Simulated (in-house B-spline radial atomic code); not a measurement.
## Ionising Bk34+ with different functionals

Computed with an all-electron radial atomic-structure program (B-spline basis): scalar-relativistic (spin-free X2C) Hamiltonian, Fermi nucleus of rms radius 5.81532 fm, spin-polarised at highest spin, spherical fractional occupations for the functionals. The ionisation energy is the difference of two self-consistent energies, [Kr] 4d10 4f14 5s2 5p1 → [Kr] 4d10 4f14 5s2, without Breit or QED terms; ε is the level of the shell that loses the electron (its least bound occupied spin orbital). There is no spin-orbit coupling in this Hamiltonian.

Hybrids are left out here: with spherical fractional occupations of an open shell their exact exchange keeps a self-interaction that integer-occupation calculations don't have.

```
 method      rung  ΔSCF (eV)  -ε(5p) (eV)
 PBEsol       GGA    1170.06      1152.01
    PBE       GGA          ?            ?
   BP86       GGA    1170.05      1152.02
revTPSS  meta-GGA          ?            ?
```

What does revTPSS give?

ΔSCF 1168.88 eV, and -ε(5p) = 1151.23 eV.

What does PBE give?

ΔSCF 1170.13 eV, and -ε(5p) = 1151.92 eV.

Among the functionals, which spreads more, the ΔSCF values or the orbital energies?

The ΔSCF values: ΔSCF values span about 1.25 eV and the orbital energies 0.79 eV.

How do they compare with the NIST value?

NIST lists 1240 eV ± 60 (tabulated theory, ground level to ground level). Errors run from -71.12 to -69.87 eV; all lie within about twice that uncertainty, so the table can't rank the methods.

Timing: 4 timed runs behind this took 0.26 to 0.46 s of wall time each, on one thread (processor not recorded).
